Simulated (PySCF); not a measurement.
Members of one series of related molecules.

All values: CAM-B3LYP/def2-SVPD (PySCF) at GFN2-xTB geometries, gas phase, one conformer each. Core orbitals are frozen in the response; Δα² is half the sum of the squared differences of the principal polarisabilities.

(1) Rank by HOMO–LUMO gap, lowest first.
A. `N(=C)[Si@H](F)N[SiH2]CF`
B. `C=C[Si@H](F)N[SiH2]CF`
C. `[Si@@H](N[SiH2]CF)(F)C#C`
D. `N[Si@@H](F)N[SiH2]CF`
E. `FC[SiH2]N[SiH2]F`

(2) Rank by polarisability anisotropy Δα, lowest first.
A. `[CH2:1]=[N:2][Si@H:3]([F:4])[NH:5][SiH2:6][CH2:7][F:8]` with C1–N2–Si3–F4 -42°, N2–Si3–N5–Si6 172°, Si3–N5–Si6–C7 12°, N5–Si6–C7–F8 62°
B. `[CH3:1][Si@H:2]([F:3])[NH:4][SiH2:5][CH2:6][F:7]` with C1–Si2–N4–Si5 149°, Si2–N4–Si5–C6 169°, N4–Si5–C6–F7 180°
C. `[CH2:1]=[CH:2][Si@H:3]([F:4])[NH:5][SiH2:6][CH2:7][F:8]` with C1–C2–Si3–F4 -19°, C2–Si3–N5–Si6 153°, Si3–N5–Si6–C7 164°, N5–Si6–C7–F8 47°
D. `[CH:1]#[C:2][Si@@H:3]([F:4])[NH:5][SiH2:6][CH2:7][F:8]` with C2–Si3–N5–Si6 24°, Si3–N5–Si6–C7 157°, N5–Si6–C7–F8 52°
E. `[NH2:1][Si@@H:2]([F:3])[NH:4][SiH2:5][CH2:6][F:7]` with H–N1–Si2–F3 -177° and 44°, N1–Si2–N4–Si5 -178°, Si2–N4–Si5–C6 -172°, N4–Si5–C6–F7 -56°
F. `[F:1][CH2:2][SiH2:3][NH:4][SiH2:5][F:6]` with F1–C2–Si3–N4 -58°, C2–Si3–N4–Si5 26°, Si3–N4–Si5–F6 178°

(3) Rank by mean static polarisability, lowest first.
A. `C#C[Si@@H](F)N[SiH2]CF`
B. `C=C[Si@H](F)N[SiH2]CF`
C. `FC[SiH2]N[Si@@H](N)F`
D. `FC[SiH2]N[SiH2]F`
E. `C[Si@H](F)N[SiH2]CF`

Results:

(1) A (8.60 eV), B (9.45 eV), C (9.63 eV), E (9.98 eV), D (10.25 eV).

(2) F (1.72 Å³), E (2.84 Å³), B (3.35 Å³), D (4.26 Å³), A (5.16 Å³), C (5.40 Å³).

(3) D (10.32 Å³), C (11.54 Å³), E (12.22 Å³), A (13.22 Å³), B (13.95 Å³).

All values together:

```csv
SMILES,change,formula,μ (D),HOMO (eV),LUMO (eV),α (Å³),Δα (Å³),electrons,α per electron (Å³)
FC[SiH2]N[SiH2]F,parent,CH7F2NSi2,2.39,-9.10,0.88,10.32,1.72,66,0.156
C=N[Si@H](F)N[SiH2]CF,H on Si replaced by N=CH2,C2H8F2N2Si2,1.74,-8.76,-0.16,13.12,5.16,80,0.164
C#C[Si@@H](F)N[SiH2]CF,H on Si replaced by ethynyl,C3H7F2NSi2,2.95,-9.27,0.36,13.22,4.26,78,0.169
N[Si@@H](F)N[SiH2]CF,H on Si replaced by NH2,CH8F2N2Si2,2.84,-9.28,0.98,11.54,2.84,74,0.156
C=C[Si@H](F)N[SiH2]CF,H on Si replaced by vinyl,C3H9F2NSi2,1.36,-9.08,0.36,13.95,5.40,80,0.174
C[Si@H](F)N[SiH2]CF,H on Si replaced by CH3,C2H9F2NSi2,3.72,-9.14,0.82,12.22,3.35,74,0.165
```

Conformers: `[F:1][CH2:2][SiH2:3][NH:4][SiH2:5][F:6]` with F1–C2–Si3–N4 -58°, C2–Si3–N4–Si5 26°, Si3–N4–Si5–F6 178°; `[CH2:1]=[N:2][Si@H:3]([F:4])[NH:5][SiH2:6][CH2:7][F:8]` with C1–N2–Si3–F4 -42°, N2–Si3–N5–Si6 172°, Si3–N5–Si6–C7 12°, N5–Si6–C7–F8 62°; `[CH:1]#[C:2][Si@@H:3]([F:4])[NH:5][SiH2:6][CH2:7][F:8]` with C2–Si3–N5–Si6 24°, Si3–N5–Si6–C7 157°, N5–Si6–C7–F8 52°; `[NH2:1][Si@@H:2]([F:3])[NH:4][SiH2:5][CH2:6][F:7]` with H–N1–Si2–F3 -177° and 44°, N1–Si2–N4–Si5 -178°, Si2–N4–Si5–C6 -172°, N4–Si5–C6–F7 -56°; `[CH2:1]=[CH:2][Si@H:3]([F:4])[NH:5][SiH2:6][CH2:7][F:8]` with C1–C2–Si3–F4 -19°, C2–Si3–N5–Si6 153°, Si3–N5–Si6–C7 164°, N5–Si6–C7–F8 47°; `[CH3:1][Si@H:2]([F:3])[NH:4][SiH2:5][CH2:6][F:7]` with C1–Si2–N4–Si5 149°, Si2–N4–Si5–C6 169°, N4–Si5–C6–F7 180°.

Problem. Give the shifts from the parent, `FC[SiH2]N[SiH2]F`.

Solution. 
```
                SMILES  change in μ (D)  change in HOMO (eV)  change in LUMO (eV)  change in mean α (Å³)
 C=N[Si@H](F)N[SiH2]CF            -0.65                +0.34                -1.04                  +2.80
C#C[Si@@H](F)N[SiH2]CF            +0.56                -0.17                -0.52                  +2.90
  N[Si@@H](F)N[SiH2]CF            +0.45                -0.18                +0.10                  +1.22
 C=C[Si@H](F)N[SiH2]CF            -1.03                +0.02                -0.52                  +3.63
   C[Si@H](F)N[SiH2]CF            +1.33                -0.04                -0.06                  +1.90
```

Problem. How closely does the mean polarisability follow the number of electrons in this set?

Solution. The correlation coefficient is 0.96; α per electron runs from 0.156 to 0.174 Å³.

Time and hardware: 6 timed runs behind this (TDDFT CAM-B3LYP/def2-SVPD; inputs of 13 to 17 atoms) took 60 s to 2.2 min of wall time each (median 1.9 min), on one thread of Arm Neoverse N1. The hosts were shared, so the times are rough.
